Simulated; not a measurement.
Reaction (ligand exchange at the Al–C bond): `[CH3][AlH][SiH3]` + `[AlH2][SH]` → `[AlH2][S][AlH][SiH3]` + CH₄

Isolated molecules relaxed with PBE0-D4/def2-TZVP; ΔE leaves out vibrations. CCSD(T)/CBS is the MP2 limit (def2-TZVPP, def2-QZVPP) plus CCSD(T) − MP2 in def2-TZVPP, frozen cores. This one scheme is used for every species. Functionals use def2-TZVPP. Each species was taken in one conformer, which may not be the lowest. Close contacts that the SMILES don't draw, and that count in the energies: H···Al 2.01 Å in `[AlH2][S][AlH][SiH3]`.

```json
{"level": "B2PLYP", "ΔE (kcal/mol)": "-31.1"}
{"level": "HF/CBS(def2)", "ΔE (kcal/mol)": "-27.6"}
```

**Question.** What does CCSD(T)/CBS give? (Estimate.)

**Answer.** The calculation gave: -33.8 kcal/mol. The listed levels differ from it by 2.7, 6.2 kcal/mol.

Largest T1 diagnostic among the species: 0.013.

The D4 term adds −3.1 kcal/mol with B3LYP and −1.6 kcal/mol with PBE0; it sums over pairs of atoms, weighted by their polarisabilities, and B3LYP, whose exchange is more repulsive, gets the larger term. At CCSD(T), def2-SVP lies +1.5 kcal/mol from the extrapolated value and def2-TZVPP +1.0 kcal/mol.

B3LYP here is the variant with VWN-RPA as its local correlation; programs differ in this.

CCSD(T)/CBS has its own doubt, a few kJ/mol and more with outer-core shells, so smaller differences from it don't rank the levels.

Wall times of runs on species here (5 to 10 atoms): CCSD(T)/def2-SVP single point (4 runs), 0.2 to 4.2 s each; PBE0-D4/def2-TZVP relaxation (4 runs), 0.85 s to 2.3 min each; CCSD(T)/def2-QZVPP single point (2 runs), 4.8 to 59 s each; PBE0-D4/def2-TZVP vibrational analysis (4 runs), 1.7 s to 4.4 min each. They ran on 2 threads of Arm Neoverse V1 (where recorded). Some hosts were shared, and the program was a development build.
